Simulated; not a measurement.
Species: the actinium ion Ac2+. Configuration: [Rn] 7s1 (the NIST ground configuration). Method: scalar-relativistic Kohn-Sham, PBE, spin-polarised, spherical densities, point nucleus; open shells are filled with parallel spins first (spin-orbit coupling, left out, can overturn this in heavy ions); computed with a radial shooting solver on a logarithmic mesh with Libxc functionals.

Radial electron density D(r) = 4 pi r^2 rho(r):

| r (bohr) | D(r) (e/bohr) | spin D(r) |
|---|---|---|
| 0.0006636 | 10.70 | 0.000336 |
| 0.0007726 | 13.22 | 0.000413 |
| 0.0009066 | 16.45 | 0.000511 |
| 0.001064 | 20.38 | 0.000629 |
| 0.001239 | 24.87 | 0.000762 |
| 0.001453 | 30.49 | 0.000925 |
| 0.001706 | 37.14 | 0.00111 |
| 0.001986 | 44.46 | 0.00131 |
| 0.00233 | 53.24 | 0.00155 |
| 0.002735 | 63.08 | 0.00179 |
| 0.003209 | 73.79 | 0.00203 |
| 0.003736 | 84.48 | 0.00224 |
| 0.004384 | 95.81 | 0.00241 |
| 0.005145 | 106.5 | 0.00250 |
| 0.005989 | 115.4 | 0.00247 |
| 0.007029 | 122.6 | 0.00228 |
| 0.008248 | 126.6 | 0.00191 |
| 0.009602 | 127.1 | 0.00139 |
| 0.01127 | 124.5 | 0.000731 |
| 0.01322 | 119.5 | 0.0000679 |
| 0.01539 | 114.6 | -0.000384 |
| 0.01807 | 112.0 | -0.000442 |
| 0.0212 | 114.9 | 0.000130 |
| 0.02468 | 124.2 | 0.00130 |
| 0.02896 | 140.0 | 0.00295 |
| 0.03399 | 157.6 | 0.00443 |
| 0.03957 | 170.0 | 0.00490 |
| 0.04643 | 172.7 | 0.00387 |
| 0.05449 | 163.2 | 0.00161 |
| 0.06343 | 148.3 | -0.000246 |
| 0.07444 | 137.3 | 0.000135 |
| 0.08735 | 139.9 | 0.00368 |
| 0.1025 | 154.1 | 0.00808 |
| 0.1193 | 164.9 | 0.00897 |
| 0.14 | 158.5 | 0.00467 |
| 0.1643 | 132.9 | -0.0000800 |
| 0.1913 | 107.4 | 0.00235 |
| 0.2245 | 98.68 | 0.0122 |
| 0.2635 | 108.7 | 0.0176 |
| 0.3067 | 116.9 | 0.00967 |
| 0.36 | 106.3 | -0.00112 |
| 0.4224 | 79.23 | 0.00713 |
| 0.4918 | 54.35 | 0.0303 |
| 0.5771 | 40.35 | 0.0391 |
| 0.6772 | 35.73 | 0.0149 |
| 0.7884 | 31.81 | -0.00655 |
| 0.9252 | 24.69 | 0.0189 |
| 1.086 | 17.06 | 0.0793 |
| 1.264 | 12.04 | 0.103 |
| 1.483 | 9.122 | 0.0532 |
| 1.741 | 7.077 | -0.0137 |
| 2.026 | 5.082 | 0.00464 |
| 2.378 | 3.098 | 0.142 |
| 2.791 | 1.678 | 0.314 |
| 3.275 | 0.8938 | 0.404 |
| 3.812 | 0.5102 | 0.368 |
| 4.474 | 0.2706 | 0.243 |
| 5.25 | 0.1205 | 0.117 |
| 6.112 | 0.04326 | 0.0429 |
| 7.172 | 0.01030 | 0.0103 |
| 8.417 | 0.001574 | 0.00157 |
| 9.798 | 0.0001661 | 0.000166 |

D(r) has 4 maxima, at r = 0.00915, 0.0443, 0.123, 0.309 bohr, and minima at 0.0182, 0.0787, 0.219 bohr, inside which lie 1.85, 10.92, 30.02 electrons.

Time and hardware: the calculation behind this took 0.34 s (wall time) on one thread (processor not recorded).
